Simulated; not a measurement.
Values are calculated unless marked as measured or tabulated.
All-electron atom: U LXIV in [Ar] 3d10 4s1 (the NIST ground configuration). Code: a radial shooting solver on a logarithmic mesh with Libxc functionals. Model: Dirac Kohn-Sham, exchange-only PBE, spin-unpolarised, spherical densities, finite nucleus; Fermi nuclear charge, rms radius 5.8571 fm.

Unscreened Slater integrals over Kohn-Sham orbitals (hartree). Large and small components are both included.

integral,value
"F0(4s1/2,4s1/2)",3.1557
"F0(4s1/2,3d5/2)",3.9250
"G2(4s1/2,3d5/2)",0.39176
"F0(4s1/2,3d3/2)",3.9547
"G2(4s1/2,3d3/2)",0.38402
"F0(4s1/2,3p3/2)",3.8442
"G1(4s1/2,3p3/2)",0.41168
"F0(3d5/2,3d5/2)",6.6640
"F2(3d5/2,3d5/2)",3.4344
"F4(3d5/2,3d5/2)",2.2191
"F0(3d5/2,3d3/2)",6.7867
"F2(3d5/2,3d3/2)",3.4705
"G2(3d5/2,3d3/2)",3.3650
"G4(3d5/2,3d3/2)",2.1725
"F0(3d5/2,3p3/2)",6.1854
"F2(3d5/2,3p3/2)",2.9496
"G1(3d5/2,3p3/2)",3.0982
"G3(3d5/2,3p3/2)",2.0804
"F0(3d3/2,3d3/2)",6.9196
"F2(3d3/2,3d3/2)",3.5184
"F0(3d3/2,3p3/2)",6.2820
"F2(3d3/2,3p3/2)",2.9336
"G1(3d3/2,3p3/2)",3.0041
"G3(3d3/2,3p3/2)",2.0163
"F0(3p3/2,3p3/2)",5.9122
"F2(3p3/2,3p3/2)",2.9276

The run behind this took 0.07 s of wall time on one thread (processor not recorded).
